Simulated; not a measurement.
K IV, configuration [Ne] 3s2 3p4. All-electron calculation, scalar-relativistic Kohn-Sham, PBE, spin-unpolarised, spherical densities, point nucleus. Program: a radial shooting solver on a logarithmic mesh with Libxc functionals.

Unscreened Slater integrals over Kohn-Sham orbitals (hartree).

| integral | value |
|---|---|
| F0(3p,3p) | 0.69717 |
| F2(3p,3p) | 0.35391 |
| F0(3p,3s) | 0.72177 |
| G1(3p,3s) | 0.48253 |
| F0(3p,2p) | 0.94392 |
| F2(3p,2p) | 0.17887 |
| G0(3p,2p) | 0.071629 |
| G2(3p,2p) | 0.073183 |
| F0(3p,2s) | 0.92929 |
| G1(3p,2s) | 0.054961 |
| F0(3s,3s) | 0.74943 |
| F0(3s,2p) | 0.99314 |
| G1(3s,2p) | 0.080117 |
| F0(3s,2s) | 0.98143 |
| G0(3s,2s) | 0.064099 |
| F0(2p,2p) | 2.6177 |
| F2(2p,2p) | 1.2211 |
| F0(2p,2s) | 2.4500 |
| G1(2p,2s) | 1.4387 |
| F0(2s,2s) | 2.3396 |

Derived for the open shells (J is the average intra-shell exchange parameter used in DFT+U). 3p: J = F2/5 = 0.07078 hartree; in LS coupling 1D lies 6 F2/25 = 0.08494 hartree above 3P.

Cost: the run behind this took 0.05 s (wall time) on one thread (processor not recorded).
